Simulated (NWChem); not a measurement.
System: CH8BN; SMILES of its parts BC.N

Here is an NWChem input.

```
start job
memory heap 200 mb stack 900 mb global 1100 mb
geometry units angstroms noautosym nocenter noautoz
  B      0.697373    -0.088234    -0.000002
  H      1.377844     0.026672    -1.018112
  H      1.377982     0.026936     1.017990
  C     -0.288165    -1.362466     0.000249
  H      0.308416    -2.289572     0.001268
  H     -0.941243    -1.421585    -0.890874
  H     -0.942393    -1.420372     0.890616
  N     -0.240188     1.265233    -0.000106
  H     -0.842978     1.294911    -0.824068
  H      0.335502     2.107369    -0.000772
  H     -0.842107     1.295618     0.824463
end
basis spherical
  * library pcsseg-1
end
dft
  xc kt2
  iterations 150
end
property
  shielding 8 1 2 4 5 6 8 9 10
end
task dft property
```

NWChem printed, in part:

```
             Northwest Computational Chemistry Package (NWChem) 7.3.0
             --------------------------------------------------------

                             Geometry "geometry" -> ""
                             -------------------------

 Output coordinates in angstroms (scale by  1.889725989 to convert to a.u.)

  No.       Tag          Charge          X              Y              Z
 ---- ---------------- ---------- -------------- -------------- --------------
    1 B                    5.0000     0.69737300    -0.08823400    -0.00000200
    2 H                    1.0000     1.37784400     0.02667200    -1.01811200
    3 H                    1.0000     1.37798200     0.02693600     1.01799000
    4 C                    6.0000    -0.28816500    -1.36246600     0.00024900
    5 H                    1.0000     0.30841600    -2.28957200     0.00126800
    6 H                    1.0000    -0.94124300    -1.42158500    -0.89087400
    7 H                    1.0000    -0.94239300    -1.42037200     0.89061600
    8 N                    7.0000    -0.24018800     1.26523300    -0.00010600
    9 H                    1.0000    -0.84297800     1.29491100    -0.82406800
   10 H                    1.0000     0.33550200     2.10736900    -0.00077200
   11 H                    1.0000    -0.84210700     1.29561800     0.82446300

 Effective nuclear repulsion energy (a.u.)      78.7962102671

                              NWChem Property Module
                              ----------------------

  itol2e modified to match energy
  convergence criterion.

                                 NWChem DFT Module
                                 -----------------

 Summary of "ao basis" -> "ao basis" (spherical)
 ------------------------------------------------------------------------------
       Tag                 Description            Shells   Functions and Types
 ---------------- ------------------------------  ------  ---------------------
 B                          pcsseg-1                 7       17   3s3p1d
 H                          pcsseg-1                 3        5   2s1p
 C                          pcsseg-1                 7       17   3s3p1d
 N                          pcsseg-1                 7       17   3s3p1d

  itol2e modified to match energy
  convergence criterion.

            General Information
            -------------------
          SCF calculation type: DFT
          Wavefunction type:  closed shell.
          No. of atoms     :    11
          No. of electrons :    26
           Alpha electrons :    13
            Beta electrons :    13
          Charge           :     0
          Spin multiplicity:     1
          Use of symmetry is: off; symmetry adaption is: off
          Maximum number of iterations: 150
          AO basis - number of functions:    91
                     number of shells:    45
          Convergence on energy requested:  1.00D-07
          Convergence on density requested:  1.00D-05
          Convergence on gradient requested:  5.00D-04

              XC Information
              --------------
                          KT2 Method XC Functional
                        Slater Exchange Functional  1.072 local
                           KT1 gradient correction  1.000 non-local
            Perdew 1991 LDA Correlation Functional  0.577 local

             Grid Information
             ----------------
          Grid used for XC integration:  fine
          Radial quadrature: Mura-Knowles
          Angular quadrature: Lebedev.
          Tag              B.-S. Rad. Rad. Pts. Rad. Cut. Ang. Pts.
          ---              ---------- --------- --------- ---------
          B                   0.85       70           9.0       590
          H                   0.35       60          12.0       590
          C                   0.70       70          11.0       590
          N                   0.65       70          11.0       590
          Grid pruning is: on
          Number of quadrature shells:   690
          Spatial weights used:  Erf1

      Superposition of Atomic Density Guess
      -------------------------------------

 Sum of atomic energies:        -120.45099752

      Non-variational initial energy
      ------------------------------

 Total energy =    -122.357906
 1-e energy   =    -315.483207
 2-e energy   =     114.329091
 HOMO         =      -0.358016
 LUMO         =       0.051093

   convergence    iter        energy       DeltaE   RMS-Dens  Diis-err
 ---------------- ----- ----------------- --------- --------- ---------
 d= 0,ls=0.0,diis     1   -124.5180191298 -2.03D+02  8.73D-03  3.02D-01
 d= 0,ls=0.0,diis     2   -124.5369599014 -1.89D-02  4.58D-03  1.80D-01
 d= 0,ls=0.0,diis     3   -124.5576632760 -2.07D-02  1.40D-03  3.92D-02
 d= 0,ls=0.0,diis     4   -124.5628837316 -5.22D-03  3.01D-04  7.47D-04
 d= 0,ls=0.0,diis     5   -124.5629741711 -9.04D-05  8.05D-05  8.10D-05
  Resetting Diis
 d= 0,ls=0.0,diis     6   -124.5629853859 -1.12D-05  1.75D-05  4.00D-06
 d= 0,ls=0.0,diis     7   -124.5629858246 -4.39D-07  9.92D-06  5.90D-07
 d= 0,ls=0.0,diis     8   -124.5629857438  8.07D-08  5.77D-06  1.34D-06

         Total DFT energy =     -124.562985743825
      One electron energy =     -319.378403146882
           Coulomb energy =      137.476688317077
    Exchange-Corr. energy =      -21.457481181163
 Nuclear repulsion energy =       78.796210267143

 Numeric. integr. density =       26.000004197442

                       DFT Final Molecular Orbital Analysis
                       ------------------------------------

 Vector   11  Occ=2.000000D+00  E=-2.886716D-01
              MO Center=  1.5D-01, -8.4D-01,  4.2D-04, r^2= 2.9D+00
   Bfn.  Coefficient  Atom+Function         Bfn.  Coefficient  Atom+Function
  ----- ------------  ---------------      ----- ------------  ---------------
    45      0.335799   5 H  s                35     -0.231335   4 C  py
    62      0.205205   8 N  s                38     -0.190338   4 C  py
    70     -0.182967   8 N  py               67     -0.177879   8 N  py
     2     -0.144859   1 B  s                18     -0.134595   2 H  s
    23     -0.134541   3 H  s                 3     -0.119637   1 B  s

 Vector   12  Occ=2.000000D+00  E=-2.368309D-01
              MO Center=  3.6D-01, -5.9D-01,  9.1D-05, r^2= 2.3D+00
   Bfn.  Coefficient  Atom+Function         Bfn.  Coefficient  Atom+Function
  ----- ------------  ---------------      ----- ------------  ---------------
    35     -0.221562   4 C  py                7      0.218955   1 B  px
    38     -0.203210   4 C  py               34     -0.193383   4 C  px
    18      0.186993   2 H  s                23      0.186982   3 H  s
     8      0.155051   1 B  py               30     -0.147320   4 C  s
    37     -0.140722   4 C  px               50      0.119913   6 H  s

 Vector   13  Occ=2.000000D+00  E=-2.233042D-01
              MO Center=  8.7D-01, -1.5D-01, -7.4D-05, r^2= 2.4D+00
   Bfn.  Coefficient  Atom+Function         Bfn.  Coefficient  Atom+Function
  ----- ------------  ---------------      ----- ------------  ---------------
    18      0.326130   2 H  s                23     -0.326145   3 H  s
     9     -0.253745   1 B  pz               12     -0.215063   1 B  pz
    19      0.149165   2 H  s                24     -0.149178   3 H  s
    50     -0.146774   6 H  s                55      0.146610   7 H  s
     6     -0.138038   1 B  pz               51     -0.101886   6 H  s

 Vector   14  Occ=0.000000D+00  E=-2.374397D-02
              MO Center= -5.2D-01,  1.5D+00, -1.1D-04, r^2= 4.1D+00
   Bfn.  Coefficient  Atom+Function         Bfn.  Coefficient  Atom+Function
  ----- ------------  ---------------      ----- ------------  ---------------
    62      0.982582   8 N  s                 3      0.799500   1 B  s
    78     -0.632956   9 H  s                88     -0.632941  11 H  s
    83     -0.604945  10 H  s                61      0.255076   8 N  s
    70      0.249593   8 N  py               19     -0.200147   2 H  s
    24     -0.200203   3 H  s                69     -0.182575   8 N  px

 Vector   15  Occ=0.000000D+00  E= 4.610041D-02
              MO Center= -6.8D-02,  1.3D+00,  3.5D-03, r^2= 5.6D+00
   Bfn.  Coefficient  Atom+Function         Bfn.  Coefficient  Atom+Function
  ----- ------------  ---------------      ----- ------------  ---------------
    83      1.389538  10 H  s                30      0.770098   4 C  s
    88     -0.627675  11 H  s                78     -0.618746   9 H  s
    69     -0.543102   8 N  px               56     -0.459692   7 H  s
    51     -0.456710   6 H  s                70     -0.354743   8 N  py
    37     -0.260659   4 C  px               66     -0.208534   8 N  px

[...]

          -----------------------------------------
          Chemical Shielding Tensors (GIAO, in ppm)
          -----------------------------------------

                                NWChem CPHF Module
                                ------------------

  scftype          =     RHF
  nclosed          =       13
  nopen            =        0
  variables        =     1014
  # of vectors     =        3
  tolerance        = 0.10D-03
  level shift      = 0.00D+00
  max iterations   =       50
  max subspace     =       30

 SCF residual:    1.3286965404569912E-004

Iterative solution of linear equations
  No. of variables     1014
  No. of equations        3
  Maximum subspace       30
        Iterations       50
       Convergence  1.0D-04

   iter   nsub   residual    time
   ----  ------  --------  ---------
     1      3    5.04D-05      24.7

      Atom:    1  B
        Diamagnetic
    192.4917     -0.3310     -0.0012
     -0.3310    201.5136     -0.0027
     -0.0012     -0.0027    181.7986

        Paramagnetic
    -69.8839     -7.7977     -0.0002
     -7.7977    -75.0734     -0.0020
     -0.0002     -0.0020    -82.1722

        Total Shielding Tensor
    122.6078     -8.1287     -0.0015
     -8.1287    126.4403     -0.0047
     -0.0015     -0.0047     99.6265

           isotropic =     116.2248
          anisotropy =      24.9760

          Principal Components and Axis System
                 1           2           3
              132.8755    116.1725     99.6265

      1        -0.6207      0.7840      0.0001
      2         0.7840      0.6207      0.0002
      3        -0.0001     -0.0002      1.0000

      Atom:    2  H
        Diamagnetic
     30.7230     -0.0828     -6.1273
     -0.0828     27.2355     -0.3611
     -6.1273     -0.3611     30.0259

        Paramagnetic
     -0.6867     -0.7160      3.5819
     -0.7160      1.8890      0.2307
      3.5819      0.2307     -3.2174

        Total Shielding Tensor
     30.0363     -0.7988     -2.5455
     -0.7988     29.1245     -0.1304
     -2.5455     -0.1304     26.8085

           isotropic =      28.6565
          anisotropy =       4.4196

          Principal Components and Axis System
                 1           2           3
               31.6029     29.0251     25.3414

      1         0.8574      0.1581      0.4898
      2        -0.2528      0.9583      0.1331
      3        -0.4483     -0.2379      0.8616

      Atom:    3  C
        Diamagnetic
    249.2783      3.8808     -0.0033
      3.8808    253.7439     -0.0012
     -0.0033     -0.0012    246.9210

        Paramagnetic
    -67.4339     -1.9422     -0.0005
     -1.9422    -71.4476      0.0034
     -0.0005      0.0034    -76.6232

        Total Shielding Tensor
    181.8444      1.9387     -0.0038
      1.9387    182.2962      0.0022
     -0.0038      0.0022    170.2979

           isotropic =     178.1462
          anisotropy =       8.8139

          Principal Components and Axis System
                 1           2           3
              184.0221    180.1185    170.2979

      1         0.6649      0.7469      0.0004
      2         0.7469     -0.6649     -0.0002
      3        -0.0001     -0.0004      1.0000

      Atom:    4  H
        Diamagnetic
     28.1207     -5.2431      0.0057
     -5.2431     37.8754     -0.0120
      0.0057     -0.0120     24.2646

        Paramagnetic
      1.1177      1.7433     -0.0013
      1.7433     -2.2941      0.0049
     -0.0013      0.0049      3.1027

        Total Shielding Tensor
     29.2384     -3.4998      0.0044
     -3.4998     35.5813     -0.0071
      0.0044     -0.0071     27.3673

           isotropic =      30.7290
          anisotropy =       9.6058

          Principal Components and Axis System
                 1           2           3
               37.1329     27.6869     27.3673

      1        -0.4053      0.9142     -0.0036
      2         0.9142      0.4053     -0.0007
      3        -0.0009      0.0036      1.0000

      Atom:    5  H
        Diamagnetic
     30.2927      2.3164      6.8372
      2.3164     27.8574      1.8945
      6.8372      1.8945     33.1426

        Paramagnetic
      0.9484     -0.6801     -3.1572
     -0.6801      1.7039     -0.3620
     -3.1572     -0.3620      0.4175

        Total Shielding Tensor
     31.2411      1.6363      3.6800
      1.6363     29.5613      1.5324
      3.6800      1.5324     33.5601

           isotropic =      31.4542
          anisotropy =       8.1995

          Principal Components and Axis System
                 1           2           3
               36.9205     29.1560     28.2860

      1         0.5778      0.2888      0.7634
      2         0.2875      0.8034     -0.5215
      3         0.7639     -0.5208     -0.3811

      Atom:    6  N
        Diamagnetic
    313.7939      1.5993     -0.0002
      1.5993    315.4061     -0.0004
     -0.0002     -0.0004    314.2534

        Paramagnetic
   -105.0819     -0.8328     -0.0021
     -0.8328    -96.9966     -0.0059
     -0.0021     -0.0059   -107.0079

        Total Shielding Tensor
    208.7120      0.7665     -0.0023
      0.7665    218.4095     -0.0063
     -0.0023     -0.0063    207.2455

           isotropic =     211.4557
          anisotropy =      10.5211

          Principal Components and Axis System
                 1           2           3
              218.4697    208.6518    207.2455

      1         0.0783      0.9969      0.0013
      2         0.9969     -0.0783      0.0005
      3        -0.0006     -0.0013      1.0000

      Atom:    7  H
        Diamagnetic
     29.2191     -1.3491      8.4473
     -1.3491     25.7075     -1.4472
      8.4473     -1.4472     33.7243

        Paramagnetic
     -0.6853     -0.2698     -2.3532
     -0.2698      0.0647      0.0944
     -2.3532      0.0944     -1.0415

        Total Shielding Tensor
     28.5338     -1.6190      6.0941
     -1.6190     25.7721     -1.3528
      6.0941     -1.3528     32.6828

           isotropic =      28.9962
          anisotropy =      12.6132

          Principal Components and Axis System
                 1           2           3
               37.4051     25.6029     23.9807

      1         0.5789     -0.1817      0.7949
      2        -0.1732      0.9252      0.3376
      3         0.7968      0.3332     -0.5042

      Atom:    8  H
        Diamagnetic
     28.2812      7.7060     -0.0062
      7.7060     37.6371     -0.0100
     -0.0062     -0.0100     22.9152

        Paramagnetic
     -0.7686     -2.2392      0.0001
     -2.2392     -2.5150      0.0018
      0.0001      0.0018     -0.7788

        Total Shielding Tensor
     27.5126      5.4668     -0.0060
      5.4668     35.1221     -0.0082
     -0.0060     -0.0082     22.1365

           isotropic =      28.2571
          anisotropy =      14.5812

          Principal Components and Axis System
                 1           2           3
               37.9779     24.6569     22.1365

      1         0.4630      0.8864      0.0008
      2         0.8864     -0.4630      0.0003
      3        -0.0006     -0.0006      1.0000
```

Level: KT2/pcSseg-1, GIAO. All runs use the structure optimised with PBE0/def2-SVP. The output numbers the shielded atoms by their place in the input's list. The printed shielding anisotropy is the first printed principal value minus the mean of the other two.
